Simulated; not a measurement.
Results of a calculation; reference values are marked as such.
Neutral radon, configuration [Hg] 6p(1/2: 2, 3/2: 4) (the NIST ground configuration).

Code: a radial shooting solver on a logarithmic mesh with Libxc functionals. Model: Dirac Kohn-Sham, PBE, spin-unpolarised, spherical densities, point nucleus.

Energy parts (eV):
part                       energy
total                  -642769.53
kinetic                 763049.05
electron-nucleus      -1639053.39
Hartree                 244783.67
exchange-correlation    -11548.86

Orbitals (lengths in bohr, moments of r in powers of bohr; r(max) is where P^2 peaks; r(90%) holds 90 % of the orbital's charge):
orbital,occ.,eigenvalue (eV),r(90%),<1/r>,r(max),<r>
1s1/2,2,-98455.36,0.0277,109.5,0.009112,0.01503
2s1/2,2,-17909.89,0.0984,27.30,0.05362,0.06249
2p1/2,2,-17226.67,0.0857,27.21,0.03889,0.05102
2p3/2,4,-14474.95,0.0982,21.08,0.04708,0.06045
3s1/2,2,-4391.355,0.240,9.983,0.1510,0.1625
3p1/2,2,-4082.544,0.231,9.884,0.1403,0.1532
3p3/2,4,-3460.139,0.255,8.273,0.1568,0.1703
3d3/2,4,-2960.991,0.229,8.175,0.1213,0.1475
3d5/2,6,-2830.750,0.236,7.829,0.1257,0.1526
4s1/2,2,-1046.610,0.511,4.257,0.3379,0.3564
4p1/2,2,-910.6870,0.517,4.145,0.3347,0.3563
4p3/2,4,-754.2472,0.567,3.590,0.3674,0.3915
4d3/2,4,-534.9257,0.583,3.400,0.3569,0.3924
4d5/2,6,-505.7955,0.599,3.279,0.3666,0.4034
4f5/2,6,-219.5411,0.635,2.974,0.3187,0.4044
4f7/2,8,-212.5015,0.644,2.929,0.3230,0.4102
5s1/2,2,-200.7107,1.09,1.822,0.7207,0.7695
5p1/2,2,-151.5377,1.16,1.704,0.7492,0.8116
5p3/2,4,-118.8556,1.28,1.501,0.8229,0.8957
5d3/2,4,-48.5716,1.56,1.248,0.9208,1.058
5d5/2,6,-44.1557,1.62,1.203,0.9476,1.093
6s1/2,2,-21.7111,2.70,0.6990,1.650,1.868
6p1/2,2,-10.3409,3.31,0.5791,1.885,2.235
6p3/2,4,-6.7883,3.89,0.4924,2.146,2.596

The highest occupied level is 6p3/2 at -6.788 eV. For comparison, the ionisation energy in NIST's Atomic Spectra Database is 10.749 eV (measured). In exact Kohn-Sham theory the highest level is minus the ionisation energy, but local and semilocal functionals leave it too shallow, through self-interaction and a potential that decays too fast; potentials with the right tail come closer. The density falls to 0.001 e/bohr^3 at r = 4.58 bohr.

The calculation behind this took 0.25 s on one thread (processor not recorded).
